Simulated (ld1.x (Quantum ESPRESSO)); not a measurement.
Building the RRKJ potential for tantalum (Ta) (PBEsol, fully relativistic).

tantalum, norm-conserving RRKJ (Kleinman–Bylander form), made with ld1.x (Quantum ESPRESSO) 7.5 (PBEsol, fully relativistic). Core [Xe], reference 4f14 5d3 6s1 6p0 (charge +1). Waves: 6s (bound): rc 2.15 bohr; 5d (bound): rc 2.20 bohr; 4f (bound): rc 0.65 bohr; 6p (bound, empty): rc 2.45 bohr. Local part: the p channel. Core correction: Bessel-smoothed model core, default radius (core density twice the valence density). rho0 = 0.005.

Open shells are filled in proportion to 2j + 1 (rel_dist='average').

Question: Is a potential produced?

Answer: No. ld1.x (Quantum ESPRESSO) 7.5 stopped with "compute_chi: n is too large": the Bessel-function wave could not be built (negative determinant in compute_phi), and the routine for χ then failed on it.

The calculation behind this lasted 0.2 s of wall time on one thread (processor not recorded).
